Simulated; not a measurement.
Species: Bk45+. Configuration: [Kr] 4d10 4f6.

Method: Dirac Kohn-Sham, relativistic LDA (MacDonald-Vosko exchange, VWN5 correlation), spin-unpolarised, spherical densities, finite nucleus; open shells fill j = l - 1/2 first; Fermi nuclear charge, rms radius 5.82 fm (estimated from 0.836 A^(1/3) + 0.57 fm); computed with a radial shooting solver on a logarithmic mesh with Libxc functionals.

Energy parts (eV):
total: -839462.93
kinetic: 1060654.69
electron-nucleus: -2092525.26
Hartree: 201929.48
exchange-correlation: -9521.85

Orbitals (lengths in bohr, moments of r in powers of bohr; <r^-3> diverges for s and p1/2; r(90%) holds 90 % of the orbital's charge):
| orbital | occ. | eigenvalue (eV) | <r^2> | <r^-3> | r(90%) | <1/r> | small-component weight |
|---|---|---|---|---|---|---|---|
| 1s1/2 | 2 | -132569.1 | 0.0002273 | - | 0.0236 | 134.2 | 1.43e-01 |
| 2s1/2 | 2 | -26847.00 | 0.003313 | - | 0.0831 | 34.37 | 3.41e-02 |
| 2p1/2 | 2 | -26040.94 | 0.002252 | - | 0.0716 | 34.36 | 3.43e-02 |
| 2p3/2 | 4 | -21125.36 | 0.003406 | 42450 | 0.0860 | 24.16 | 2.84e-02 |
| 3s1/2 | 2 | -8295.619 | 0.02127 | - | 0.201 | 12.50 | 1.19e-02 |
| 3p1/2 | 2 | -7923.817 | 0.01896 | - | 0.193 | 12.42 | 1.19e-02 |
| 3p3/2 | 4 | -6762.485 | 0.02482 | 10920 | 0.219 | 9.711 | 1.02e-02 |
| 3d3/2 | 4 | -6177.956 | 0.01844 | 1957 | 0.195 | 9.610 | 1.00e-02 |
| 3d5/2 | 6 | -5947.508 | 0.01998 | 1462 | 0.202 | 9.093 | 9.63e-03 |
| 4s1/2 | 2 | -3429.009 | 0.09098 | - | 0.405 | 5.617 | 4.81e-03 |
| 4p1/2 | 2 | -3258.348 | 0.08902 | - | 0.403 | 5.526 | 4.73e-03 |
| 4p3/2 | 4 | -2911.360 | 0.1100 | 3363 | 0.446 | 4.599 | 4.11e-03 |
| 4d3/2 | 4 | -2643.433 | 0.1038 | 591.0 | 0.441 | 4.464 | 3.94e-03 |
| 4d5/2 | 6 | -2576.669 | 0.1097 | 432.4 | 0.452 | 4.284 | 3.80e-03 |
| 4f5/2 | 6 | -2239.430 | 0.09142 | 117.2 | 0.425 | 4.092 | 3.49e-03 |
| 4f7/2 | 0 | -2219.363 | 0.09376 | 109.5 | 0.430 | 4.026 | 3.43e-03 |

The highest occupied level is 4f5/2 at -2239.4 eV. Summed over all electrons, <r^2> = 2.820 bohr^2, which gives a Langevin (diamagnetic) susceptibility term of -2.23 x 10^-6 cm^3/mol. For comparison, the ionisation energy in NIST's Atomic Spectra Database is 2240 eV (theoretical). In exact Kohn-Sham theory the highest level is minus the ionisation energy, but local and semilocal functionals leave it too shallow, through self-interaction and a potential that decays too fast; potentials with the right tail come closer. The density falls to 0.001 e/bohr^3 at r = 0.91 bohr.

Beside tabulated values, note that spin-unpolarised runs miss the spin-polarisation part of the exchange energy of open shells.

The calculation behind this took 0.1 s of wall time on one thread (processor not recorded).
